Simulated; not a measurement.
Hs4+, configuration [Rn] 5f14 6d4. Calculated with a radial shooting solver on a logarithmic mesh with Libxc functionals: scalar-relativistic Kohn-Sham, PBE, spin-polarised, spherical densities, finite nucleus; open shells are filled with parallel spins first (spin-orbit coupling, left out, can overturn this in heavy ions); Fermi nuclear charge, rms radius 5.97 fm (estimated from 0.836 A^(1/3) + 0.57 fm).

Unscreened Slater integrals over Kohn-Sham orbitals (hartree). They are taken over the spin-up orbitals. Empty in this configuration: 7s.

F0(6d,6d): 0.51435
F2(6d,6d): 0.27988
F4(6d,6d): 0.18942
F0(6d,5f): 0.63375
F2(6d,5f): 0.19656
F4(6d,5f): 0.099745
G1(6d,5f): 0.074824
G3(6d,5f): 0.065202
G5(6d,5f): 0.051981
F0(6d,6p): 0.58222
F2(6d,6p): 0.29141
G1(6d,6p): 0.32804
G3(6d,6p): 0.20787
F0(6d,6s): 0.61269
G2(6d,6s): 0.15583
F0(6d,7s): 0.43573
G2(6d,7s): 0.15426
F0(5f,5f): 1.1285
F2(5f,5f): 0.57176
F4(5f,5f): 0.37926
F6(5f,5f): 0.28100
F0(5f,6p): 0.81952
F2(5f,6p): 0.33687
G2(5f,6p): 0.17515
G4(5f,6p): 0.13691
F0(5f,6s): 0.96292
G3(5f,6s): 0.26556
F0(5f,7s): 0.49672
G3(5f,7s): 0.027490
F0(6p,6p): 0.70323
F2(6p,6p): 0.38705
F0(6p,6s): 0.77098
G1(6p,6s): 0.45938
F0(6p,7s): 0.46799
G1(6p,7s): 0.060705
F0(6s,6s): 0.87605
F0(6s,7s): 0.48328
G0(6s,7s): 0.023991
F0(7s,7s): 0.39371

Derived for the open shells (J is the average intra-shell exchange parameter used in DFT+U). 6d: Racah B = F2/49 - 5 F4/441 = 0.003564 hartree, C = 35 F4/441 = 0.01503 hartree, C/B = 4.22, F4/F2 = 0.677, J = (F2 + F4)/14 = 0.03352 hartree.

Time and hardware: the calculation behind this took 0.37 s on one thread (processor not recorded).
